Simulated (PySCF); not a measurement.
An element was calculated at r2SCAN (PySCF 2.14, ECP, a triple-zeta basis, no spin-orbit coupling), in the ground configurations that NIST lists.

| Item | Value |
| --- | --- |
| electron affinity | 3.053 eV |
| first ionisation energy | 9.930 eV |
| second ionisation energy | 17.667 eV |
| third ionisation energy | 28.881 eV |

Task: Which element is it?

Result: Astatine (At, Z = 85), in aug-cc-pVTZ-PP with one added diffuse shell each of d, f type with ECP60MDF. NIST lists 9.318, 17.88 ± 0.02, 26.58 ± 0.05 eV for these ionisation energies.
